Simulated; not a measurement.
Reactions of C$_{2}$H$_{7}$BF$_{2}$Si (`C[SiH2]CB(F)F`).

Isolated molecules relaxed with PBE0-D4/def2-TZVP; ΔE leaves out vibrations. CCSD(T)/CBS adds triple-zeta CCSD(T) − MP2 to the extrapolated MP2 energy (def2 sets, frozen cores). This one scheme is used for every species. For As, Ga, Ge outer-core shells are correlated without core-valence functions, which leaves a few kJ/mol of doubt a bond. Scalar relativity is left out up to krypton. Each species was taken in one conformer, which may not be the lowest.

```
                                                               reaction  CCSD(T)/CBS(def2) (kcal/mol)
  `C[SiH2]CB(F)F` + `[CH3][GeH2][SH]` → `C[SiH2][GeH2][SH]` + `CCB(F)F`                           7.8
                        `C[SiH2]CB(F)F` + `C=N` → `C=NC[SiH2]C` + `FBF`                             ?
`C[SiH2]CB(F)F` + `F[SiH2]C[SiH3]` → `FB(F)C[SiH3]` + `C[SiH2]C[SiH2]F`                          -0.1
                  `C[SiH2]CB(F)F` + arsine → `C[SiH2][AsH2]` + `CB(F)F`                          -5.6
            `C[SiH2]CB(F)F` + `C1=CCCC1` → `FB(F)C[SiH3]` + `CC1C=CCC1`                           9.3
                      `C[SiH2]CB(F)F` + `FCS` → `C[SiH2]SCF` + `CB(F)F`                         -12.8
                        `C[SiH2]CB(F)F` + `BN` → `BN[SiH2]C` + `CB(F)F`                          -8.7
        `C[SiH2]CB(F)F` + `C[NH][ZnH]` → `C[SiH2][NH][ZnH]` + `CCB(F)F`                             ?
       `C[SiH2]CB(F)F` + `C=[CH][GeH3]` → `C[SiH2][GeH3]` + `C=CCB(F)F`                           4.3
  `C[SiH2]CB(F)F` + `S[SiH2][GaH2]` → `C[SiH2]S[SiH2][GaH2]` + `CB(F)F`                             ?
```

(1) Fill in the missing values. (Best estimate.)

Largest T1 diagnostic: 0.015, for `C[NH][ZnH]`.

Results:

(1) The program gave: `C[SiH2]CB(F)F` + `C=N` → `C=NC[SiH2]C` + `FBF`: +19.7 kcal/mol; `C[SiH2]CB(F)F` + `C[NH][ZnH]` → `C[SiH2][NH][ZnH]` + `CCB(F)F`: -23.9 kcal/mol; `C[SiH2]CB(F)F` + `S[SiH2][GaH2]` → `C[SiH2]S[SiH2][GaH2]` + `CB(F)F`: -16.0 kcal/mol.

Wall-clock times of runs on species here (4 to 16 atoms): PBE0-D4/def2-TZVP relaxation (26 runs), 1.4 to 91 s each on 2 to 4 threads, plus one NVIDIA H100 GPU for 3 of the runs; PBE0-D4/def2-TZVP vibrational analysis (20 runs), 4.7 s to 3.8 min each on 2 to 4 threads, plus one NVIDIA H100 GPU for 2 of the runs. They ran on various AMD EPYC, Arm Neoverse and Intel Xeon processors (where recorded). Some hosts and some GPUs were shared with other jobs. The program was a development build.
